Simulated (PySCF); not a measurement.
**Ionisation energy of Bk⁷⁵⁺ by level of theory**

Bk⁷⁵⁺ [Ar] 3d4 [3d3/2^4, M_J = 0] → Bk⁷⁶⁺ [Ar] 3d3 [3d3/2^3, M_J = 3/2], as a difference of total energies. Computed with PySCF 2.14 in an uncontracted even-tempered set (15 s from 29 bohr⁻², ratio 2.8; 13 p from 38 bohr⁻², ratio 2.8; 8 d from 38 bohr⁻², ratio 2.8; 3 f from 120 bohr⁻², ratio 3), with the two-component X2C-1e Hamiltonian. Correlated levels: [Ne] frozen; the 72 highest virtual spinors dropped. "Screened" scales the spin-orbit matrix elements by Boettger's factors to mimic the two-electron term; Breit and QED terms are absent.

| method | ionisation energy (eV) |
| --- | --- |
| GHF (spin-free) | 9747.7 |
| GMP2 (spin-free) | 9747.8 |
| GHF (screened spin-orbit) | 9889.1 |
| GMP2 (screened spin-orbit) | 9890.0 |

Breit and QED terms and the two-electron picture change are absent.

The spin-free rows relax to the high-spin LS determinant and lack the spin-orbit shift.

The labels give the starting determinants; with spin-orbit coupling the two ends relaxed to ⟨J²⟩ = 0.00, ⟨L²⟩ = 2.61, ⟨S²⟩ = 2.61 and ⟨J²⟩ = 3.75, ⟨L²⟩ = 7.54, ⟨S²⟩ = 2.18.

For comparison: 9880 ± 100 eV (theoretical estimate listed by NIST; NIST Atomic Spectra Database, ionization energies).
